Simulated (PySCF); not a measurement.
Job for PySCF: R-HF/STO-3G on AlH5O2 (SMILES O.[OH][AlH2]), a point of a bond scan (R = 1.317 Å).

```python
from pyscf import gto, scf, dft, mp
from pyscf.data.elements import chemcore

mol = gto.M(
    atom='''
    Al    0.63692755   -0.33807425   -0.21650134
    H     1.18157590   -1.61422183    0.54739200
    H     1.63708861    0.67314437   -0.92459902
    O    -0.97879255   -0.43238693   -0.86834801
    H    -1.40640006   -1.25386387   -1.10928588
    O    -0.12701361    0.91550239    1.16270811
    H    -1.36407935    0.89556963    0.71233072
    H     0.19748522    1.82424557    1.11703438
    ''',
    basis='sto-3g',
    charge=0, spin=0, verbose=3, max_memory=1800)
mf = scf.RHF(mol)
mf.conv_tol = 1e-8
mf.max_cycle = 100
mf.kernel()
if not mf.converged:
    mf = mf.newton().run(mf.mo_coeff, mf.mo_occ)
```

It printed:

```
converged SCF energy = -389.545434564065
```

The run converged.

Cost: around 0.15 core-seconds (rough).
